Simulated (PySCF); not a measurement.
NMR parameters of ZrF4(dth)

ZrF4(dth), C4H10F4S2Zr.

Cartesian coordinates in Å; atom numbers follow the order of the lines, from 1:
```xyz
21

Zr   -1.593   -1.603    0.021
F    -1.143   -1.140    1.861
F    -1.150   -1.177   -1.828
S     1.255   -1.271    0.113
C     1.810   -1.403   -1.597
C     1.389    0.512    0.413
C     0.484    1.400   -0.422
S    -1.295    1.244   -0.110
C    -1.427    1.813    1.595
H     2.812   -0.965   -1.706
H     1.863   -2.480   -1.810
H     1.081   -0.952   -2.282
H     2.441    0.797    0.254
H     1.185    0.626    1.489
H     0.593    1.191   -1.496
H     0.755    2.457   -0.271
H    -0.953    1.102    2.284
H    -2.502    1.843    1.817
H    -1.011    2.826    1.691
F    -3.482   -1.309    0.047
F    -1.297   -3.493    0.008
```

GIAO calculations in PySCF 2.14 on the PBE0-D3(BJ)/def2-SVP structure: isolated species, scalar relativity only through the core potential, equivalent atoms averaged; basis pcSseg-1 (def2-TZVP on Zr).

Problem. Give the isotropic shieldings (ppm) with KT2, PBE0.

Solution. 
```tsv
atoms	environment	KT2	PBE0
S4/S8	sulfur bonded to 2 C, Zr	538	546
F20/F21	fluorine bonded to Zr	-14.6	22.0
F2/F3	fluorine bonded to Zr	25.9	67.8
C6/C7	carbon bonded to C, S, 2 H	145.9	149.3
C5/C9	carbon bonded to S, 3 H	164.6	166.5
H13/H14/H15/H16	hydrogen on a carbon bonded to C, S	28.51	28.74
H10/H11/H12/H17/H18/H19	hydrogen on a carbon bonded to S	28.99	29.10
HOMO–LUMO gap (eV)	–	4.91	7.14
```

Problem. And the chemical shifts, against references computed in the same way?

Solution. 
| atoms | nucleus, reference | KT2 | PBE0 |
| --- | --- | --- | --- |
| S4/S8 | ³³S, CS2 | -19 | -50 |
| F20/F21 | ¹⁹F, CFCl3 | 153.2 | 155.2 |
| F2/F3 | ¹⁹F, CFCl3 | 112.7 | 109.5 |
| C6/C7 | ¹³C, TMS | 37.3 | 35.1 |
| C5/C9 | ¹³C, TMS | 18.6 | 18.0 |
| H13/H14/H15/H16 | ¹H, TMS | 2.67 | 2.53 |
| H10/H11/H12/H17/H18/H19 | ¹H, TMS | 2.19 | 2.17 |

Problem. Which part of the shielding of S4/S8 depends on the functional?

Solution. Diamagnetic: KT2 1061, PBE0 1059 ppm; paramagnetic: KT2 -524, PBE0 -513 ppm. The diamagnetic part, set mainly by inner electrons, hardly moves; the paramagnetic part goes with low-lying magnetically allowed excitations and carries the spread.

Zr is described by an effective core potential, so it has no shielding of its own here; spin–orbit effects on the atoms bonded to it, which can be large, are absent, and the values of these neighbours are rough. The averaged H atoms aren't alike in the static structure (σ from 28 to 30 ppm); the average presumes fast exchange among these sites. Unscaled 19F shifts against computed CFCl3 carry errors that often reach 10 to 50 ppm.

Wall-clock times with 21 atoms in the input: KT2/pcSseg-1 Zr:def2-TZVP NMR shielding, 44 s; PBE0/pcSseg-1 Zr:def2-TZVP NMR shielding, 50 s. They ran on 2 threads of Intel Xeon 6975P-C. This isn't a like-for-like benchmark. The hosts were shared with other jobs.
